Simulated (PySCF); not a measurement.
# [Ac(HCN)]3+ at several levels of theory

Computed with PySCF 2.14.0 (density fitting, no spin-orbit coupling) at the geometry relaxed with PBE0:

```xyz
4
[Ac(HCN)]3+ (singlet)
Ac    0.0000    0.0000   -0.1896
N     0.0000    0.0000    2.2551
C     0.0000    0.0000    3.4172
H     0.0000    0.0000    4.5272
```

```
level                                                                    basis    state  HOMO (eV)  gap (eV)  charge on Ac1 (e)  population of f-type functions on Ac1 (core shells left out)  dipole about the centre of mass (D)  largest force component (eV/Å)
 PBE0     Ac Stuttgart RSC 1997 with ECP60, N def2-SVP, C def2-SVP, H def2-SVP  singlet     -25.78      8.20               2.59                                                          0.09                                 5.33                            0.00
 BLYP                                                                 the same  singlet     -24.28      5.73               2.52                                                          0.10                                 5.49                            1.39
 PBE0  Ac Stuttgart RSC 1997 with ECP60, N def2-TZVP, C def2-TZVP, H def2-TZVP  singlet     -25.67      8.12               2.57                                                          0.09                                 5.37                            1.04
```

Charges are Mulliken's, which hang on the basis. The relaxation used the grid (50, 194), these runs (75, 302) or, all-electron (x2c bases, spin-free X2C Hamiltonian), (99, 590).

Question: What does revPBE with Ac Stuttgart RSC 1997 with ECP60, N def2-SVP, C def2-SVP, H def2-SVP give here?

Answer: state singlet, HOMO (eV) -24.41, gap (eV) 5.93, charge on Ac1 (e) 2.54, population of f-type functions on Ac1 (core shells left out) 0.10, dipole about the centre of mass (D) 5.46, largest force component (eV/Å) 1.61. Time: 7.8 s on 2 threads of Arm Neoverse V1, with other jobs on the host, from an already converged density.

In the first row's basis the gap widens with exact exchange: 5.7 to 5.9 eV for BLYP, revPBE (none); 8.2 eV for PBE0 (a fixed share).
